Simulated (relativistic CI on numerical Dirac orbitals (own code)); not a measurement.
**Electric-dipole transitions in Db XCV**

These numbers are calculated, not measured: Dirac-Coulomb-Breit CI, separate exchange-only KLI orbitals for each configuration, a model potential for QED, unscaled Slater integrals (own radial code, finite nucleus).

Configurations in the expansion (outside the closed core [Ne]): 3s, 3p, 3d, 4s, 4p, 4d, 4f, 5s, 5p, 5d, 5f, 5g, 6s, 6p, 6d. Levels of other configurations are missing.

```csv
λ vac (nm),Lower,Upper,A (s⁻¹),E lower (eV),E upper (eV)
0.13232,3d ²D3/2 [4],5f ²F°5/2 [18],4.05e+14,2720.3,12090.3
0.13788,3d ²D5/2 [5],5f ²F°7/2 [19],3.91e+14,3139.2,12131.5
0.18250,3p ²P°3/2 [3],4d ²D5/2 [10],5.57e+14,2432.5,9226.1
0.18910,3d ²D3/2 [4],4f ²F°5/2 [11],1.14e+15,2720.3,9276.8
0.19941,3d ²D5/2 [5],4f ²F°7/2 [12],1.14e+15,3139.2,9356.9
0.39632,4p ²P°3/2 [8],5d ²D5/2 [17],1.09e+14,8936.4,12064.8
0.40714,4d ²D3/2 [9],5f ²F°5/2 [18],1.99e+14,9045.1,12090.3
0.42674,4d ²D5/2 [10],5f ²F°7/2 [19],2.10e+14,9226.1,12131.5
0.43382,4f ²F°5/2 [11],5g ²G7/2 [20],3.43e+14,9276.8,12134.8
0.44246,4f ²F°7/2 [12],5g ²G9/2 [21],3.46e+14,9356.9,12159.0
0.49843,4p ²P°3/2 [8],5s ²S1/2 [13],1.11e+14,8936.4,11423.9
0.50895,3p ²P°1/2 [2],3d ²D3/2 [4],4.93e+13,284.2,2720.3
0.50969,3s ²S1/2 [1],3p ²P°3/2 [3],6.68e+13,0.0,2432.5
0.73380,5p ²P°3/2 [15],6d ²D5/2 [26],3.12e+13,11918.6,13608.2
1.2505,4s ²S1/2 [6],4p ²P°3/2 [8],1.57e+13,7944.9,8936.4
1.2581,4p ²P°1/2 [7],4d ²D3/2 [9],1.39e+13,8059.6,9045.1
2.5062,5s ²S1/2 [13],5p ²P°3/2 [15],5.02e+12,11423.9,11918.6
2.5245,5p ²P°1/2 [14],5d ²D3/2 [16],4.73e+12,11480.5,11971.6
4.4153,6s ²S1/2 [22],6p ²P°3/2 [24],1.96e+12,13243.6,13524.4
4.4471,6p ²P°1/2 [23],6d ²D3/2 [25],1.90e+12,13275.4,13554.2
```

Terms are leading LS components. Brackets give the number of a level in order of energy, since labels repeat. The list gives strong lines, with weight on those to low levels, without lines whose two gauges differ by over a factor of 2.5. Levels whose partners in the same complex of configurations lie outside the list can be far off, and so can their lines. Rates are taken at the computed energies, electric ones in the length gauge.

At this charge energies of transitions that change n are usually good to better than 1 %, and those within a shell (Δn = 0) to a few per cent.

Time and hardware: the calculation behind this took 1.6 s (wall time) on one thread (processor not recorded).
